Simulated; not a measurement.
PBE against CCSD(T) for RbF. Each level is taken at its own relaxed geometries (where no basis is named, def2-TZVP with def2 ECPs; correlated levels with the program's default frozen cores; DFT functionals carry a dispersion term only where D3 is named).

The structure compared is the lowest at CCSD(T) among those that both levels reach and that pass the checks made (modes over 15 cm⁻¹, clear bonding, no singlet with degenerate open orbitals and, where defined, T1 under 0.022 for singlets or 0.03 for open shells and <S²> within 0.1 of the pure value). Its geometry at PBE:

```xyz
2

Rb    -0.6301    -0.5021    -0.8586
F      0.6301     0.5021     0.8586
```
Charge 0, spin multiplicity 1.

```tsv
quantity	PBE	r2SCAN	B3LYP (VWN5)	PBE0	CCSD(T)
mean F–Rb bond of the singlet (Å)	2.355	2.349	2.356	2.339	(withheld)
highest mode of the singlet (cm⁻¹)	358	368	363	370	(withheld)
```

Question: Estimate the withheld CCSD(T) values from the levels shown.

Answer: 
- mean F–Rb bond of the singlet (Å), CCSD(T): 2.358
- highest mode of the singlet (cm⁻¹), CCSD(T): 368

PBE − CCSD(T): mean F–Rb bond of the singlet (Å) -0.004; highest mode of the singlet (cm⁻¹) -10.

Singlets are unrestricted at PBE, r2SCAN, B3LYP (VWN5), PBE0, CCSD(T). CCSD(T) started from a stationary point reached with PBE0/def2-TZVP with def2 ECPs. Multiplicity 3 is left out (a mode under 15 cm⁻¹ at CCSD(T)). Multiplicity 5 is left out (unconverged or unlike at the two levels, or too high above the lowest end found). 

CCSD(T) is a level with limits of its own, so these are differences from it and not errors. Differences are taken before rounding.
Spin–orbit coupling is left out, which matters for heavy atoms.
CCSD(T): Frozen orbitals beyond the core potentials: 1.
Bonds are judged by distance (1.2 times the sum of covalent radii, 1.32 for bridging hydrogen, 1.5 where pieces are held stiffly; atoms across a flat four-ring of two O, N, S or halogen bridges, and doubly bridged s-block atoms, are not joined).
